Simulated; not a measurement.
# Energy profile

The step: CH₅B ([BH2][CH3]) + H₂O + NH₃ → BH₃O ([BH2][OH]) + CH₄ + NH₃; bonds formed: C2–H7, H5–N8; dative contacts that become bonds: B1–O6; bonds broken: B1–C2, H5–O6, H7–N8 (atoms numbered as in the saddle structure below).

B1  (-0.444, -1.075, 0.246)
C2  (0.115, 0.338, 1.315)
H3  (-1.530, -0.758, -0.204)
H4  (-0.502, -1.908, 1.123)
H5  (0.365, 0.241, -1.706)
O6  (0.491, -1.405, -0.822)
H7  (-0.051, 0.670, -0.056)
N8  (0.012, 1.113, -1.294)
H9  (1.092, -0.001, 1.665)
H10  (0.178, 1.439, 1.285)
H11  (-0.635, 0.139, 2.080)
H12  (1.169, -2.002, -0.511)
H13  (-0.906, 1.327, -1.663)
H14  (0.646, 1.883, -1.459)
(Å)

Electronic energies by CCSD(T) at an estimated basis limit (MP2 extrapolated from triple and quadruple zeta, plus CCSD(T) − MP2 in triple zeta), on PBE0-D4/def2-TZVP structures; CH10BNO, closed shell; no counterpoise correction. Program: an electronic-structure code. Basis: def2-TZVPP and def2-QZVPP. Cores are frozen in the correlated methods. Extrapolation: Hartree–Fock as exp(−7.88 √X), correlation as X^−2.97.

Task: Give the profile in kcal/mol, counted from the separated reactants. (An estimate is asked for; the value comes from the calculation.)

Result: The calculation gives:
| point | kcal/mol |
| --- | --- |
| separated: CH5B (linked as [BH2][CH3]; B1, C2, H3, H4, H9, H10, H11; singlet) + H2O (H5, O6, H12; singlet) + NH3 (H7, N8, H13, H14; singlet) | 0.00 |
| start structure | -24.30 |
| saddle | 4.29 |
| end structure | -37.66 |
| separated: BH3O (linked as [BH2][OH]; B1, H3, H4, O6, H12; singlet) + CH4 (C2, H7, H9, H10, H11; singlet) + NH3 (H5, N8, H13, H14; singlet) | -34.03 |

The T1 diagnostic stays at or below 0.014.

The step is the kind of ligand exchange by which a precursor binds to a hydroxyl group, or is hydrolysed, in atomic layer deposition of oxides.

For scale, one of the runs: CCSD(T)/def2-TZVPP, 264 basis functions, launched by `dft run in.yaml --threads 3 --pin off --events-out ev --progress --plain --max-ram 6092MiB`. Time: 3.5 min of wall clock on 3 CPU threads of an Intel Xeon; the host was shared. Peak host memory: 2.9 GiB.
